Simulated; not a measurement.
Reactions of CH8GaNSi (`CN[SiH2][GaH2]`).

Calculated with an electronic-structure code (gas phase, PBE0-D4/def2-TZVP geometries, no zero-point term in ΔE). CCSD(T)/CBS is the MP2 limit (def2-TZVPP, def2-QZVPP) plus CCSD(T) − MP2 in def2-TZVPP, frozen cores. This one scheme is used for every species. DFT in def2-TZVPP. Elements past krypton have def2 core potentials. For Ga, I, Se outer-core shells are correlated without core-valence functions, which leaves a few kJ/mol of doubt a bond. Scalar relativity is left out up to krypton. Each species was taken in one conformer, which may not be the lowest.

```tsv
reaction	r2SCAN-D4 (kcal/mol)
`CN[SiH2][GaH2]` + HI → `[GaH2][I]` + `CN[SiH3]`	-31.4
`CN[SiH2][GaH2]` + `C[SeH]` → `C[Se][GaH2]` + `CN[SiH3]`	-25.2
`CN[SiH2][GaH2]` + CH₃NH₂ → `C[NH][GaH2]` + `CN[SiH3]`	-10.8
`CN[SiH2][GaH2]` + `[NH2][AlH][Cl]` → `C[NH][AlH][Cl]` + `N[SiH2][GaH2]`	0.9
`CN[SiH2][GaH2]` + NH₃ → `N[SiH2][GaH2]` + CH₃NH₂	1.1
`CN[SiH2][GaH2]` + `[AlH2][SiH3]` → `[AlH2][SiH2][SiH2][GaH2]` + CH₃NH₂	1.3
`CN[SiH2][GaH2]` + `PP` → `P[PH][GaH2]` + `CN[SiH3]`	-10.9
`CN[SiH2][GaH2]` + `[F][Ga]([F])[SeH]` → `C[Se][Ga]([F])[F]` + `N[SiH2][GaH2]`	-7.7
```

**Question.** Give the CCSD(T)/CBS values in the same order. (An estimate is asked.)

**Answer.** The program gave: -31.8, -25.5, -11.7, 1.1, 1.4, 3.3, -10.6, -8.0 kcal/mol.

Largest T1 diagnostic: 0.015, for `C[NH][GaH2]`.

Wall times of runs on species here (2 to 12 atoms): PBE0-D4/def2-TZVPP single point (18 runs), 0.35 to 6.5 s each on 2 to 4 threads; PBE0-D4/def2-TZVP vibrational analysis (18 runs), 3.6 s to 4.2 min each on 2 to 4 threads, plus one NVIDIA H100 GPU for one of the runs. They ran on various AMD EPYC and Arm Neoverse processors (where recorded). Some hosts and some GPUs were shared with other jobs. The program was a development build.
